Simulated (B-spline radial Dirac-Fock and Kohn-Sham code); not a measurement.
## No²⁹⁺: scattering cross sections and density moments

System: the No²⁹⁺ ion, configuration 1s2 2s2 2p6 3s2 3p6 3d10 4s2 4p6 4d10 4f14 5s2 5p6 5d5.

These are calculated numbers from a radial atomic solver; the model is Dirac-Fock densities.

| Property | Result |
| --- | --- |
| Sum of ⟨r⟩ | 19.66 bohr |
| Sum of ⟨r²⟩ | 8.576 bohr² |
| Sum of ⟨1/r⟩ | 926.95 per bohr |
| Langevin diamagnetic susceptibility | -6.79 × 10⁻⁶ cm³/mol |
| Lamb shielding (α²/3)Σ⟨1/r⟩ | 16450 ppm |

Coherent scattering is the Thomson cross section weighted by f₀², without anomalous dispersion; incoherent scattering is Klein-Nishina weighted by S. The Lamb formula is the non-relativistic shielding expression. Electron correlation is left out. A dash stands where the photon energy is too low for the impulse approximation behind that column.

```
hν (keV)  coherent (b)  incoherent (b)  incoherent per electron (b)
       2          3467               –                            –
      10          2303           6.458                       0.0885
 17.4793          1433           11.89                        0.163
      30         756.6           17.86                        0.245
      50         375.3           23.24                        0.318
     100         126.4           27.05                        0.370
     200         38.88           25.95                        0.356
    1000         1.990           15.12                        0.207
```

Incoherent scattering overtakes coherent scattering between 200 and 1000 keV.
